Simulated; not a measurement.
Born–Oppenheimer molecular dynamics of BrFGeH4 (7 atoms, charge 0, multiplicity 1). It starts at the highest image of a converged band, a first-order saddle point between two minima.

Theory: RKS PBE0-D4/def2-mTZVP.

| Quantity | Value |
| --- | --- |
| ensemble | NVE (velocity Verlet) |
| time step | 0.5 fs |
| steps asked | 200 |
| starting velocities drawn for | 300 K |
| seed | 10357 |

Frames 5 fs apart, positions in Å.

Velocities at 10 fs (Å/ps):

```
Ge 0.16 0.43 0.55
F 0.42 -0.51 -2.17
H -0.81 5.71 -3.49
H 4.69 -24.85 11.35
H -2.35 -7.86 4.83
Br -0.28 0.06 0.03
H 1.53 0.54 -12.97
```

```xyz
7
Properties=species:S:1:pos:R:3 time_fs=10 energy_less_start_eV=0.131 T=98
Ge -0.141 0.003 -0.146
F -0.054 -0.009 1.889
H 1.409 0.017 -0.195
H -0.592 1.256 -0.748
H -0.549 -1.405 -0.713
Br -2.660 0.000 1.061
H -1.054 0.090 2.065
7
Properties=species:S:1:pos:R:3 time_fs=15 energy_less_start_eV=0.029 T=256
Ge -0.140 0.001 -0.144
F -0.048 -0.011 1.878
H 1.400 0.048 -0.164
H -0.643 1.296 -0.765
H -0.552 -1.366 -0.661
Br -2.662 0.001 1.061
H -1.095 0.070 1.982
7
Properties=species:S:1:pos:R:3 time_fs=20 energy_less_start_eV=0.097 T=152
Ge -0.137 -0.001 -0.141
F -0.040 -0.010 1.863
H 1.399 0.086 -0.071
H -0.717 1.364 -0.793
H -0.584 -1.339 -0.621
Br -2.664 0.001 1.062
H -1.177 0.011 1.898
7
Properties=species:S:1:pos:R:3 time_fs=25 energy_less_start_eV=0.097 T=152
Ge -0.134 0.002 -0.139
F -0.036 -0.008 1.843
H 1.401 0.122 0.001
H -0.695 1.217 -0.726
H -0.642 -1.401 -0.628
Br -2.667 0.002 1.063
H -1.237 -0.060 1.860
7
Properties=species:S:1:pos:R:3 time_fs=30 energy_less_start_eV=0.013 T=281
Ge -0.127 0.000 -0.134
F -0.038 -0.007 1.813
H 1.397 0.130 -0.010
H -0.747 1.244 -0.748
H -0.622 -1.344 -0.610
Br -2.672 0.003 1.066
H -1.279 -0.109 1.883
7
Properties=species:S:1:pos:R:3 time_fs=35 energy_less_start_eV=0.002 T=299
Ge -0.117 -0.001 -0.128
F -0.044 -0.008 1.778
H 1.419 0.120 -0.115
H -0.791 1.312 -0.789
H -0.583 -1.335 -0.615
Br -2.679 0.003 1.070
H -1.343 -0.112 1.910
7
Properties=species:S:1:pos:R:3 time_fs=40 energy_less_start_eV=-0.123 T=491
Ge -0.104 0.002 -0.121
F -0.050 -0.009 1.735
H 1.441 0.106 -0.275
H -0.710 1.190 -0.724
H -0.568 -1.411 -0.647
Br -2.689 0.003 1.076
H -1.479 -0.074 1.905
7
Properties=species:S:1:pos:R:3 time_fs=45 energy_less_start_eV=-0.254 T=693
Ge -0.086 0.001 -0.113
F -0.047 -0.010 1.685
H 1.424 0.084 -0.431
H -0.726 1.244 -0.714
H -0.530 -1.355 -0.616
Br -2.704 0.002 1.081
H -1.595 -0.029 1.979
7
Properties=species:S:1:pos:R:3 time_fs=50 energy_less_start_eV=-0.229 T=655
Ge -0.064 0.000 -0.108
F -0.034 -0.010 1.633
H 1.414 0.073 -0.538
H -0.776 1.334 -0.693
H -0.555 -1.337 -0.582
Br -2.725 0.002 1.087
H -1.682 0.014 2.143
7
Properties=species:S:1:pos:R:3 time_fs=55 energy_less_start_eV=-0.315 T=789
Ge -0.040 0.002 -0.108
F -0.009 -0.009 1.592
H 1.435 0.077 -0.580
H -0.723 1.220 -0.573
H -0.651 -1.386 -0.574
Br -2.750 0.001 1.095
H -1.904 0.055 2.214
7
Properties=species:S:1:pos:R:3 time_fs=60 energy_less_start_eV=-0.429 T=964
Ge -0.014 0.000 -0.116
F 0.026 -0.007 1.573
H 1.457 0.070 -0.567
H -0.758 1.261 -0.525
H -0.686 -1.293 -0.542
Br -2.779 0.000 1.104
H -2.091 0.100 2.373
7
Properties=species:S:1:pos:R:3 time_fs=65 energy_less_start_eV=-0.437 T=977
Ge 0.015 -0.002 -0.130
F 0.068 -0.005 1.580
H 1.492 0.050 -0.539
H -0.789 1.351 -0.541
H -0.713 -1.239 -0.562
Br -2.812 -0.001 1.114
H -2.295 0.137 2.473
```

Of the whole run (100 fs, mean temperature of the second half 1068 K): The conserved energy stayed within 0.19 meV per atom of its start (net change 0.055 meV per atom), so the integration is sound. The kinetic energy rose, since the run started high on the potential surface and went downhill. It ends in pieces (BrH + FGeH3), so much of that is their flight and rotation, not heat. A run of 0.1 ps of so small a system gives no equilibrium averages. The orbitals stay closed-shell, which can raise the energy where a bond breaks towards radicals; this wasn't checked here.

Time of the run: 9.2 min on 2 threads of Arm Neoverse V1 (shared host), peak memory 0.23 GiB.
